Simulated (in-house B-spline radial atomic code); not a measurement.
Whole-atom quantities along the 75-electron series, configuration [Xe] 4f14 5d7. Breit and QED terms are first order and not part of the total energy; the density at the nucleus is averaged over the nuclear charge. Computed with an all-electron radial atomic-structure program (B-spline basis): Dirac-Hartree-Fock, average of the configuration, finite nuclei.

For ions that NIST doesn't list, the configuration is carried over from the isoelectronic series.

```csv
ion,Z,E/Z² (Eh),Σ<r²> (bohr²),n(0)/Z³ (bohr⁻³),Lamb diamagnetic shielding (ppm),repulsion over attraction,Breit energy (eV),vacuum polarisation (eV),Dirac less non-relativistic energy (Eh)
Cf23+,98,-3.4228,11.26,9.4297,15341.7,0.11886,1253.58,-317.84,-3241.61
Es24+,99,-3.4429,10.817,9.9421,15626.1,0.11746,1301.76,-338.73,-3407.58
Fm25+,100,-3.4632,10.399,10.455,15915.9,0.11607,1351.45,-360.9,-3580.81
Md26+,101,?,?,?,?,?,?,?,?
No27+,102,-3.5042,9.6355,11.658,16515.1,0.11328,1455.74,-410.23,-3951.66
Lr28+,103,-3.525,9.2853,12.26,16823.9,0.11189,1510.37,-437.22,-4149.25
Rf29+,104,-3.5459,8.9539,12.967,17140.6,0.1105,1566.85,-466.39,-4356.29
Db30+,105,-3.567,8.6401,13.723,17465,0.10911,1625.17,-497.64,-4572.7
Sg31+,106,-3.5884,8.3425,14.534,17797.3,0.10771,1685.41,-531.14,-4798.93
Bh32+,107,?,?,?,?,?,?,?,?
Hs33+,108,-3.6319,7.7913,16.366,18488.6,0.10491,1812.02,-605.78,-5283.01
Mt34+,109,-3.6539,7.5358,17.254,18846.4,0.10352,1878.39,-646.54,-5540.55
Ds35+,110,-3.6762,7.2924,18.253,19214.7,0.10213,1947.06,-690.53,-5810.22
Rg36+,111,?,?,?,?,?,?,?,?
Cn37+,112,-3.722,6.8388,20.605,19986,0.099324,2091.73,-789.42,-6388.38
Fl39+,114,-3.7691,6.4252,23.279,20804.7,0.096509,2246.7,-903.63,-7020.71
Mc40+,115,-3.7933,6.2318,24.832,21235.2,0.095091,2328.46,-967.87,-7359.7
Lv41+,116,-3.8178,6.0466,26.426,21678.9,0.093675,2413.11,-1036.56,-7713.76
Ts42+,117,-3.8429,5.8692,28.201,22139,0.09225,2500.99,-1111.11,-8085.05
Og43+,118,-3.8684,5.6991,30.118,22615.8,0.09082,2592.18,-1191.64,-8473.94
```

Question: Fill in the row of Md26+.

Answer: E/Z² (Eh): -3.4837; Σ<r²> (bohr²): 10.006; n(0)/Z³ (bohr⁻³): 11.036; Lamb diamagnetic shielding (ppm): 16212.3; repulsion over attraction: 0.11468; Breit energy (eV): 1402.77; vacuum polarisation (eV): -384.74; Dirac less non-relativistic energy (Eh): -3762.13.

Question: Fill in the row of Bh32+.

Answer: E/Z² (Eh): -3.61; Σ<r²> (bohr²): 8.0599; n(0)/Z³ (bohr⁻³): 15.403; Lamb diamagnetic shielding (ppm): 18138.2; repulsion over attraction: 0.10631; Breit energy (eV): 1747.66; vacuum polarisation (eV): -567.06; Dirac less non-relativistic energy (Eh): -5035.45.

Question: Fill in the row of Rg36+.

Answer: E/Z² (Eh): -3.699; Σ<r²> (bohr²): 7.0603; n(0)/Z³ (bohr⁻³): 19.415; Lamb diamagnetic shielding (ppm): 19595.1; repulsion over attraction: 0.10073; Breit energy (eV): 2018.2; vacuum polarisation (eV): -738.35; Dirac less non-relativistic energy (Eh): -6093.07.

Question: With what power of Z does the column «vacuum polarisation (eV)» change over this range?

Answer: A fit of the logarithm of its size against log Z from Z = 98 to 118 has slope 7.11.

Timing: 40 timed runs behind this took 0.07 to 2 s of wall time each (median 0.51 s), on one thread (processor not recorded).
